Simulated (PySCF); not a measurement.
Substituent effects on chemical shifts

Parent skeleton `[NH2:1][SiH:2]1[CH:3]=[CH:4][CH2:5][SiH2:6]1`; one hydrogen on atom 1 is replaced by X. Hydrogens on one atom are averaged.

- coordinates at the GFN2-xTB level
- NMR shieldings at PBE0/pcSseg-1/GIAO
- run in PySCF 2.14
- non-relativistic Hamiltonian, in vacuum, averaged over atoms made equivalent by symmetry, fast rotation or ring inversion, single conformer

Chemical shifts δ = σref − σ; 15N vs NH3; 29Si and 13C and 1H against TMS, all at this level.

(1) Give δ (ppm) for X = C2H5, COCH3, allyl, iPr, CHO, nPr.

(2) Which position responds most, and to which substituents?

Answers

(1) 
```
    X                     SMILES     N1    Si2     C3     C4    C5    Si6  H(Si2)  H(C3)  H(C4)
 C2H5      CCN[Si@H]1C=CC[SiH2]1   40.4  -26.9  139.3  157.0  19.8  -82.8    5.68   6.71   7.04
COCH3  CC(=O)N[Si@H]1C=CC[SiH2]1  128.7  -33.4  137.3  162.9  19.5  -79.4    5.38   6.52   7.32
allyl   C=CCN[Si@@H]1C=CC[SiH2]1   21.0  -18.4  137.0  160.0  21.0  -82.3    5.84   6.55   7.19
  iPr  CC(C)N[Si@@H]1C=CC[SiH2]1   52.8  -21.7  137.7  162.6  21.3  -88.9    5.56   6.48   7.31
  CHO    O=CN[Si@@H]1C=CC[SiH2]1  131.5  -29.4  136.1  164.0  20.1  -78.2    5.46   6.54   7.37
  nPr     CCCN[Si@H]1C=CC[SiH2]1   30.2  -17.2  137.9  162.8  21.0  -93.0    5.50   6.53   7.32
```

(2) N1: from 21.0 ppm with allyl to 131.5 ppm with CHO.

Experimental scales use liquid or dissolved standards, which lie at an offset from isolated NH3 (liquid NH3: subtract about 20 ppm).

Time and hardware: 6 timed runs behind this (PBE0/pcSseg-1 NMR shielding; inputs of 17 to 24 atoms) needed 36 to 60 s of wall time each (median 56 s), on one thread of Arm Neoverse V1 or Arm Neoverse V2. The hosts were shared, so the times are rough.
